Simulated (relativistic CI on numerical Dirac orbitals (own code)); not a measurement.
## Calculated levels, Md LXXVII

Method of calculation: Dirac-Coulomb-Breit CI, KLI orbitals optimised for each configuration, QED by a radiative potential, unscaled Slater integrals (own radial code, finite nucleus).

Configurations in the expansion (outside the closed core [Ne]): 3s²3p⁶3d⁷, 3s²3p⁵3d⁸, 3s²3p⁴3d⁹, 3s3p⁶3d⁸, 3p⁶3d⁹, 3s3p⁵3d⁹, 3s²3p⁶3d⁶4s, 3s²3p⁶3d⁶4p, 3s²3p⁴3d⁸4s, 3s²3p⁶3d⁶4d, 3s²3p⁵3d⁷4s, 3s²3p⁶3d⁶4f, 3s²3p⁴3d⁸4p, 3s²3p⁵3d⁷4p, 3s²3p⁶3d⁵4s², 3s²3p⁶3d⁶5s. Levels of other configurations are missing.

The lowest level is 3s²3p⁶3d⁷ ⁴F9/2, with 52 % of that term; Hund's rules for 3s²3p⁶3d⁷ give ⁴F with J = 9/2, in agreement.

| No. | Configuration | Term | J | E (eV) | % | Next component (%) | Landé g | Lifetime (s) |
| --- | --- | --- | --- | --- | --- | --- | --- | --- |
| 1 | 3s²3p⁶3d⁷ | ⁴F | 9/2 | 0.00 | 52 | 41 ²G | 1.188 |  |
| 2 | 3s²3p⁶3d⁷ | ²P | 3/2 | 20.68 | 49 | 30 ²D | 1.186 |  |
| 3 | 3s²3p⁶3d⁷ | ²D | 5/2 | 33.14 | 53 | 21 ⁴P | 1.187 | 3.25e-02 |
| 4 | 3s²3p⁶3d⁷ | ⁴F | 7/2 | 297.04 | 80 | 19 ²G | 1.148 | 2.91e-09 |
| 5 | 3s²3p⁶3d⁷ | ⁴F | 9/2 | 304.92 | 41 | 38 ²H | 1.103 | 5.53e-09 |
| 6 | 3s²3p⁶3d⁷ | ⁴P | 3/2 | 313.09 | 38 | 33 ²D | 1.038 | 3.06e-09 |
| 7 | 3s²3p⁶3d⁷ | ²H | 11/2 | 316.66 | 100 |  | 1.067 | 6.60e-08 |
| 8 | 3s²3p⁶3d⁷ | ⁴P | 5/2 | 316.77 | 53 | 26 ²D | 1.348 | 5.52e-09 |
| 9 | 3s²3p⁶3d⁷ | ²P | 1/2 | 317.48 | 52 | 48 ⁴P | 1.606 | 4.50e-09 |
| 10 | 3s²3p⁶3d⁷ | ²F | 7/2 | 330.27 | 64 | 33 ²G | 1.038 | 2.69e-08 |
| 11 | 3s²3p⁶3d⁷ | ²F | 5/2 | 335.69 | 56 | 32 ²D | 1.021 | 1.14e-08 |
| 12 | 3s²3p⁶3d⁷ | ²D | 3/2 | 365.39 | 89 | 7 ²P | 0.807 | 1.03e-08 |
| 13 | 3s²3p⁶3d⁷ | ⁴F | 5/2 | 603.67 | 71 | 26 ²D | 1.062 | 1.70e-09 |
| 14 | 3s²3p⁶3d⁷ | ⁴P | 3/2 | 611.14 | 37 | 36 ⁴F | 1.120 | 1.99e-09 |
| 15 | 3s²3p⁶3d⁷ | ²H | 9/2 | 615.08 | 55 | 38 ²G | 0.992 | 3.26e-09 |
| 16 | 3s²3p⁶3d⁷ | ²G | 7/2 | 618.97 | 48 | 35 ²F | 1.012 | 3.25e-09 |
| 17 | 3s²3p⁶3d⁷ | ⁴P | 1/2 | 619.14 | 52 | 48 ²P | 1.688 | 2.66e-09 |
| 18 | 3s²3p⁶3d⁷ | ²D | 5/2 | 658.84 | 62 | 24 ²F | 1.151 | 2.88e-09 |
| 19 | 3s²3p⁵3d⁸ | ⁴G° | 11/2 | 820.30 | 85 | 15 ²H° | 1.222 | 2.62e-12 |
| 20 | 3s²3p⁵3d⁸ | ²D° | 5/2 | 838.60 | 55 | 18 ²F° | 1.189 | 6.40e-13 |
| 21 | 3s²3p⁵3d⁸ | ²F° | 7/2 | 840.70 | 52 | 40 ⁴D° | 1.217 | 1.18e-12 |
| 22 | 3s²3p⁵3d⁸ | ⁴F° | 9/2 | 848.21 | 56 | 38 ²G° | 1.202 | 2.44e-13 |
| 23 | 3s²3p⁵3d⁸ | ²P° | 1/2 | 868.09 | 56 | 28 ²S° | 1.115 | 1.95e-13 |
| 24 | 3s²3p⁵3d⁸ | ²F° | 7/2 | 888.53 | 44 | 40 ⁴D° | 1.213 | 1.13e-13 |
| 25 | 3s²3p⁵3d⁸ | ²P° | 3/2 | 891.19 | 60 | 14 ⁴D° | 1.255 | 4.50e-13 |
| 26 | 3s²3p⁵3d⁸ | ²D° | 5/2 | 892.79 | 58 | 17 ²F° | 1.156 | 2.07e-13 |
| 27 | 3s²3p⁵3d⁸ | ²P° | 3/2 | 907.27 | 45 | 28 ²D° | 1.255 | 1.21e-13 |
| 28 | 3s²3p⁶3d⁷ | ²D | 3/2 | 920.45 | 48 | 30 ⁴F | 0.794 | 1.37e-09 |
| 29 | 3s²3p⁵3d⁸ | ⁴G° | 9/2 | 1128.14 | 63 | 23 ²G° | 1.145 | 6.43e-13 |
| 30 | 3s²3p⁵3d⁸ | ⁴F° | 7/2 | 1136.63 | 33 | 29 ⁴D° | 1.205 | 4.73e-13 |
| 31 | 3s²3p⁵3d⁸ | ⁴P° | 5/2 | 1154.60 | 45 | 22 ⁴D° | 1.291 | 3.66e-13 |
| 32 | 3s²3p⁵3d⁸ | ²D° | 3/2 | 1155.42 | 44 | 40 ⁴D° | 1.021 | 2.44e-13 |
| 33 | 3s²3p⁵3d⁸ | ⁴D° | 5/2 | 1155.82 | 49 | 28 ²F° | 1.163 | 2.97e-13 |
| 34 | 3s²3p⁵3d⁸ | ²H° | 11/2 | 1156.67 | 85 | 15 ⁴G° | 1.094 | 5.67e-13 |
| 35 | 3s²3p⁵3d⁸ | ²S° | 1/2 | 1156.98 | 37 | 22 ⁴P° | 1.444 | 2.40e-13 |
| 36 | 3s²3p⁵3d⁸ | ²G° | 7/2 | 1164.38 | 48 | 36 ²F° | 1.037 | 2.66e-13 |
| 37 | 3s²3p⁵3d⁸ | ²D° | 5/2 | 1178.97 | 35 | 33 ⁴D° | 1.164 | 1.48e-13 |
| 38 | 3s²3p⁵3d⁸ | ²G° | 7/2 | 1183.10 | 37 | 25 ⁴F° | 1.097 | 1.27e-13 |
| 39 | 3s²3p⁵3d⁸ | ⁴S° | 3/2 | 1186.99 | 39 | 26 ²P° | 1.445 | 1.35e-13 |
| 40 | 3s²3p⁵3d⁸ | ²G° | 9/2 | 1187.70 | 65 | 19 ²H° | 1.072 | 1.32e-13 |
| 41 | 3s²3p⁵3d⁸ | ²D° | 3/2 | 1202.17 | 55 | 16 ⁴P° | 0.982 | 1.71e-13 |
| 42 | 3s²3p⁵3d⁸ | ²F° | 5/2 | 1207.61 | 74 | 18 ²D° | 0.924 | 1.76e-13 |
| 43 | 3s²3p⁵3d⁸ | ²P° | 1/2 | 1210.47 | 66 | 25 ⁴D° | 0.641 | 1.91e-13 |
| 44 | 3s²3p⁵3d⁸ | ⁴D° | 3/2 | 1456.60 | 29 | 27 ⁴F° | 0.925 | 1.97e-13 |
| 45 | 3s²3p⁵3d⁸ | ²G° | 7/2 | 1467.96 | 37 | 29 ²F° | 0.995 | 1.94e-13 |
| 46 | 3s²3p⁵3d⁸ | ⁴D° | 1/2 | 1468.90 | 64 | 33 ²P° | 0.256 | 1.83e-13 |
| 47 | 3s²3p⁵3d⁸ | ²D° | 5/2 | 1469.24 | 29 | 25 ²F° | 0.983 | 1.88e-13 |
| 48 | 3s²3p⁵3d⁸ | ²P° | 3/2 | 1508.22 | 47 | 18 ⁴D° | 1.264 | 1.92e-13 |
| 49 | 3s²3p⁴3d⁹ | ²F | 7/2 | 1694.74 | 50 | 40 ⁴D | 1.233 | 1.47e-13 |
| 50 | 3s²3p⁴3d⁹ | ⁴F | 9/2 | 1697.20 | 68 | 32 ²G | 1.238 | 1.33e-13 |
| 51 | 3s²3p⁴3d⁹ | ²P | 1/2 | 1713.05 | 70 | 17 ²S | 0.934 | 1.18e-13 |
| 52 | 3s²3p⁴3d⁹ | ²D | 5/2 | 1741.18 | 70 | 21 ⁴D | 1.196 | 1.35e-13 |
| 53 | 3s²3p⁴3d⁹ | ²P | 3/2 | 1752.67 | 47 | 33 ²D | 1.191 | 7.83e-14 |
| 54 | 3s²3p⁴3d⁹ | ²D | 5/2 | 1758.67 | 50 | 28 ⁴P | 1.228 | 6.73e-14 |
| 55 | 3s²3p⁴3d⁹ | ⁴P | 3/2 | 2018.33 | 29 | 26 ²D | 1.187 | 9.37e-14 |
| 56 | 3s²3p⁴3d⁹ | ²F | 7/2 | 2028.64 | 37 | 31 ²G | 1.078 | 9.49e-14 |
| 57 | 3s²3p⁴3d⁹ | ⁴P | 1/2 | 2031.36 | 57 | 19 ²P | 1.912 | 8.92e-14 |
| 58 | 3s²3p⁴3d⁹ | ²F | 5/2 | 2031.91 | 34 | 27 ⁴D | 1.088 | 9.15e-14 |
| 59 | 3s²3p⁴3d⁹ | ²D | 3/2 | 2062.98 | 72 | 14 ⁴D | 0.796 | 8.95e-14 |
| 60 | 3s²3p⁵3d⁸ | ⁴D° | 7/2 | 2415.73 | 44 | 26 ²F° | 1.245 | 1.31e-14 |
| 61 | 3s²3p⁵3d⁸ | ²G° | 9/2 | 2428.73 | 45 | 23 ⁴G° | 1.121 | 1.21e-14 |
| 62 | 3s²3p⁵3d⁸ | ²P° | 3/2 | 2433.51 | 31 | 29 ²D° | 1.274 | 1.29e-14 |
| 63 | 3s²3p⁵3d⁸ | ²F° | 5/2 | 2440.60 | 39 | 32 ²D° | 1.061 | 1.24e-14 |
| 64 | 3s²3p⁵3d⁸ | ²P° | 1/2 | 2471.84 | 67 | 23 ⁴D° | 0.629 | 1.26e-14 |
| 65 | 3s²3p⁵3d⁸ | ⁴G° | 7/2 | 2690.06 | 48 | 23 ²G° | 0.995 | 2.62e-14 |
| 66 | 3s²3p⁵3d⁸ | ⁴F° | 5/2 | 2692.03 | 25 | 23 ²D° | 1.040 | 2.54e-14 |
| 67 | 3s²3p⁵3d⁸ | ⁴D° | 3/2 | 2700.72 | 40 | 25 ²D° | 1.131 | 2.60e-14 |
| 68 | 3s²3p⁵3d⁸ | ⁴P° | 1/2 | 2705.67 | 50 | 28 ⁴D° | 1.765 | 2.64e-14 |
| 69 | 3s²3p⁵3d⁸ | ²H° | 9/2 | 2709.58 | 61 | 29 ²G° | 0.974 | 2.71e-14 |
| 70 | 3s²3p⁵3d⁸ | ²D° | 5/2 | 2746.73 | 30 | 26 ⁴D° | 1.118 | 1.11e-14 |

Energies count from the lowest computed level; ° marks odd parity; lifetimes are radiative, by E1, M1, E2, M2 decay to levels of this space only; some are left blank where a channel outside the calculation adds to the decay or the decay crosses a small, uncertain gap.

The mean weight of the leading LS term, summed over parents, in these 70 levels is 52 %, and that of the leading jj configuration (from the same eigenvectors) 100 %, so jj coupling describes them better and the LS labels are nominal.

At this charge energies of transitions that change n are usually good to better than 1 %, and those within a shell (Δn = 0) to a few per cent.

LS names give the leading component of a level, which can be under half, so a name can repeat, a term be missing and a line seem to break the LS rules.

Run time: the run behind this took 1 s (wall time) on one thread (processor not recorded).
